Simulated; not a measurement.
The numbers below are computed, except where a source is named.
U IV, configuration [Rn] 5f3.

Level of theory: scalar-relativistic Kohn-Sham, PBE, spin-unpolarised, spherical densities, point nucleus (a radial shooting solver on a logarithmic mesh with Libxc functionals).

Energy parts (Ry):
part                        energy
total                  -55955.4130
kinetic                 65900.2239
electron-nucleus      -141585.5870
Hartree                 20672.4568
exchange-correlation     -942.5068

Orbitals (lengths in bohr, moments of r in powers of bohr; <r^-3> diverges for s and p1/2):
\begin{tabular}{lrrr}
orbital & occ. & eigenvalue (Ry) & <r^-3> \\ \hline
1s & 2 & -8535.671 & - \\
2s & 2 & -1597.297 & - \\
2p & 6 & -1326.308 & 47540 \\
3s & 2 & -404.5327 & - \\
3p & 6 & -329.3496 & 11530 \\
3d & 10 & -264.3757 & 1280 \\
4s & 2 & -104.3343 & - \\
4p & 6 & -79.78989 & 3031 \\
4d & 10 & -55.16523 & 306.6 \\
4f & 14 & -29.06416 & 68.44 \\
5s & 2 & -24.46891 & - \\
5p & 6 & -16.89315 & 715.0 \\
5d & 10 & -8.93859 & 58.78 \\
6s & 2 & -5.18004 & - \\
6p & 6 & -3.34495 & 118.8 \\
5f & 3 & -1.89016 & 5.698 \\
6d & 0 & -1.63572 & 6.033 \\
7s & 0 & -1.60482 & - \\
\end{tabular}

The highest occupied level is 5f at -25.717 eV. Summed over all electrons, <r^2> = 52.07 bohr^2, which gives a Langevin (diamagnetic) susceptibility term of -41.2 x 10^-6 cm^3/mol. The density falls to 0.001 e/bohr^3 at r = 3.60 bohr. For comparison, the ionisation energy in NIST's Atomic Spectra Database is 37 eV (measured). In exact Kohn-Sham theory the highest level is minus the ionisation energy, but local and semilocal functionals leave it too shallow, through self-interaction and a potential that decays too fast; potentials with the right tail come closer.

Beside tabulated values, note that spin-unpolarised runs miss the spin-polarisation part of the exchange energy of open shells, and scalar-relativistic runs lack spin-orbit coupling.

Time and hardware: the run behind this needed 0.16 s of wall time on one thread (processor not recorded).
